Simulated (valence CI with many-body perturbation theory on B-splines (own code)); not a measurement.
E1 transitions of Db74+

Method: configuration interaction combined with many-body perturbation theory (CI+MBPT): three valence electrons over a frozen Dirac-Fock core [Ar] 3d10, radial functions for each j: 11 s, 11 p, 10 d, 8 f, 5 g, 2 h, with the one-electron correlation potential Σ1 (screened to all orders), the two-electron term Σ2, the three-electron term Σ3, Breit, model QED; selected single and double excitations, second order for the rest, scaled by the run's own slope (own B-spline code, finite nucleus).

No measured spectrum was set against this ion. As an estimate, large intervals hold to a few tenths of a per cent, small ones and those within an open d or f shell to about a per cent.

Lines 51 to 100 of 568 in falling wavelength, among levels below 2658.0 eV, chosen from the strongest by gf and those to the six lowest levels. Wavelengths and rates use the calculated energies. Electric multipoles are in the length gauge with retardation, E1 and E2 with the static RPA response of the core. Weak lines are less certain than strong ones. Lines between different terms over intervals too small for the method are left out, as are lines whose strength nearly cancels. The highest levels of a list are the least certain.

Levels are named by their leading jj configuration (3d3/2^4 stands for four electrons in 3d with j = 3/2), which in mixed levels can hold well under half, so a name can repeat and another be missing. Letters in brackets count levels of one name in rising energy.

```
λ vac (Å)                          Upper                          Lower   A (s⁻¹)  S (a.u.)
    46.76         (4s 4p1/2 4d3/2) J=5/2         (4s 4p1/2 4p3/2) J=5/2  6.15e+10  1.86e-02
    46.68     (4s 4p1/2 4d3/2) J=3/2 [a]     (4s 4p1/2 4p3/2) J=3/2 [a]  1.65e+10  3.31e-03
    46.22         (4s 4p1/2 4d3/2) J=1/2     (4s 4p1/2 4p3/2) J=3/2 [b]  5.54e+09  5.40e-04
    45.45     (4s 4p1/2 4d3/2) J=3/2 [b]     (4s 4p1/2 4p3/2) J=3/2 [b]  1.24e+10  2.29e-03
    44.29         (4s 4p1/2 4d3/2) J=5/2     (4s 4p1/2 4p3/2) J=3/2 [a]  1.42e+09  3.65e-04
    44.28             (4s^2 4d3/2) J=3/2             (4s^2 4p3/2) J=3/2  3.41e+10  5.84e-03
    42.59     (4s 4p1/2 4d3/2) J=3/2 [b]         (4s 4p1/2 4p3/2) J=5/2  7.31e+08  1.11e-04
    41.14         (4s 4p1/2 4d3/2) J=1/2     (4s 4p1/2 4p3/2) J=3/2 [a]  1.79e+10  1.23e-03
    41.12     (4s 4d5/2 4f7/2) J=7/2 [a]             (4s 4d5/2^2) J=7/2  1.35e+11  3.69e-02
    40.53     (4s 4p1/2 4d3/2) J=3/2 [b]     (4s 4p1/2 4p3/2) J=3/2 [a]  3.52e+10  4.62e-03
    40.31     (4s 4p3/2 4f7/2) J=7/2 [c]     (4s 4p3/2 4d5/2) J=5/2 [b]  2.57e+11  6.65e-02
    40.11  (4p1/2 4p3/2 4f7/2) J=7/2 [a]  (4p1/2 4p3/2 4d5/2) J=5/2 [b]  2.14e+11  5.44e-02
    40.04     (4s 4d3/2 4f7/2) J=9/2 [a]         (4s 4p3/2 4f5/2) J=7/2  9.59e+10  3.04e-02
    39.94  (4p1/2 4p3/2 4f7/2) J=9/2 [b]  (4p1/2 4p3/2 4d5/2) J=7/2 [b]  2.19e+11  6.90e-02
    39.93     (4s 4d5/2 4f7/2) J=9/2 [a]             (4s 4d5/2^2) J=9/2  1.86e+11  5.86e-02
    39.89         (4s 4p3/2 4f7/2) J=3/2         (4s 4p3/2 4d5/2) J=1/2  3.49e+11  4.37e-02
    39.83     (4s 4d5/2 4f7/2) J=3/2 [a]             (4s 4d5/2^2) J=3/2  3.22e+11  4.01e-02
    39.53      (4p1/2 4p3/2 4f7/2) J=3/2      (4p1/2 4p3/2 4d5/2) J=1/2  2.95e+11  3.60e-02
    39.37     (4s 4p3/2 4f7/2) J=9/2 [a]     (4s 4p3/2 4d5/2) J=7/2 [a]  2.34e+11  7.06e-02
    39.36  (4p1/2 4p3/2 4f7/2) J=5/2 [b]  (4p1/2 4p3/2 4d5/2) J=3/2 [b]  2.84e+11  5.12e-02
    39.20     (4s 4d3/2 4f7/2) J=7/2 [b]     (4s 4d3/2 4d5/2) J=5/2 [b]  3.11e+11  7.41e-02
    39.14     (4s 4d3/2 4f7/2) J=5/2 [b]     (4s 4d3/2 4d5/2) J=3/2 [b]  2.67e+11  4.74e-02
    39.13     (4s 4d5/2 4f7/2) J=5/2 [a]             (4s 4d5/2^2) J=5/2  4.32e+11  7.66e-02
    39.12         (4s 4d3/2 4f7/2) J=3/2         (4s 4d3/2 4d5/2) J=1/2  4.13e+11  4.88e-02
    39.03     (4s 4p3/2 4f7/2) J=7/2 [a]     (4s 4p3/2 4d5/2) J=5/2 [a]  1.43e+11  3.36e-02
    39.01     (4s 4p1/2 4f7/2) J=7/2 [b]     (4s 4p1/2 4d5/2) J=5/2 [b]  4.92e+11  1.15e-01
    38.98         (4s 4p1/2 4f7/2) J=5/2         (4s 4p1/2 4d5/2) J=3/2  6.11e+11  1.07e-01
    38.92     (4s 4p3/2 4f7/2) J=5/2 [b]     (4s 4p3/2 4d5/2) J=3/2 [b]  3.82e+11  6.67e-02
    38.82     (4s 4p3/2 4f7/2) J=5/2 [a]     (4s 4p3/2 4d5/2) J=3/2 [a]  4.24e+11  7.34e-02
    38.78         (4s 4d5/2 4f7/2) J=1/2             (4s 4d5/2^2) J=1/2  6.69e+11  3.85e-02
    38.54             (4s^2 4f7/2) J=7/2             (4s^2 4d5/2) J=5/2  6.30e+11  1.42e-01
    38.52     (4s 4d5/2 4f7/2) J=3/2 [b]             (4s 4d5/2^2) J=1/2  4.77e+11  5.38e-02
    38.47    (4s 4d5/2 4f7/2) J=11/2 [a]             (4s 4d5/2^2) J=9/2  1.47e+11  4.97e-02
    38.47          (4p1/2^2 4f7/2) J=7/2          (4p1/2^2 4d5/2) J=5/2  4.64e+11  1.04e-01
    38.44     (4s 4d5/2 4f7/2) J=5/2 [b]             (4s 4d5/2^2) J=3/2  8.86e+11  1.49e-01
    38.43     (4s 4p1/2 4f7/2) J=7/2 [a]     (4s 4p1/2 4d5/2) J=5/2 [a]  5.61e+11  1.26e-01
    38.43     (4s 4d3/2 4f7/2) J=5/2 [b]     (4s 4d3/2 4d5/2) J=5/2 [b]  1.74e+11  2.93e-02
    38.34         (4s 4p1/2 4f7/2) J=9/2         (4s 4p1/2 4d5/2) J=7/2  4.66e+11  1.30e-01
    38.29  (4p1/2 4p3/2 4f7/2) J=7/2 [b]  (4p1/2 4p3/2 4d5/2) J=5/2 [a]  3.53e+11  7.82e-02
    38.27     (4s 4d3/2 4f7/2) J=7/2 [b]     (4s 4d3/2 4d5/2) J=7/2 [b]  1.32e+11  2.92e-02
    38.25  (4p1/2 4p3/2 4f7/2) J=5/2 [a]  (4p1/2 4p3/2 4d5/2) J=3/2 [a]  4.96e+11  8.23e-02
    38.23     (4s 4p3/2 4f7/2) J=7/2 [b]     (4s 4p3/2 4d5/2) J=5/2 [a]  2.77e+11  6.10e-02
    38.23     (4s 4d3/2 4f7/2) J=5/2 [a]     (4s 4d3/2 4d5/2) J=3/2 [a]  3.96e+11  6.55e-02
    38.19     (4s 4d5/2 4f7/2) J=7/2 [b]             (4s 4d5/2^2) J=5/2  7.32e+11  1.61e-01
    38.15     (4s 4d5/2 4f7/2) J=9/2 [b]             (4s 4d5/2^2) J=7/2  1.53e+12  4.20e-01
    38.09     (4s 4d3/2 4f7/2) J=7/2 [a]     (4s 4d3/2 4d5/2) J=5/2 [a]  3.59e+11  7.83e-02
    38.03     (4s 4d3/2 4f7/2) J=9/2 [b]     (4s 4d3/2 4d5/2) J=7/2 [b]  3.95e+11  1.07e-01
    37.92     (4s 4p3/2 4f7/2) J=9/2 [b]     (4s 4p3/2 4d5/2) J=7/2 [b]  4.95e+11  1.33e-01
    37.73         (4s 4p3/2 4f7/2) J=3/2     (4s 4p3/2 4d5/2) J=3/2 [a]  2.92e+11  3.09e-02
    37.65     (4s 4d3/2 4f7/2) J=9/2 [a]     (4s 4d3/2 4d5/2) J=7/2 [a]  3.46e+11  9.11e-02
```

Time and hardware: the calculation behind this took 1.7 min of wall time on one thread of AMD EPYC 7R43 (Zen 3). The host was shared, so the time is rough.
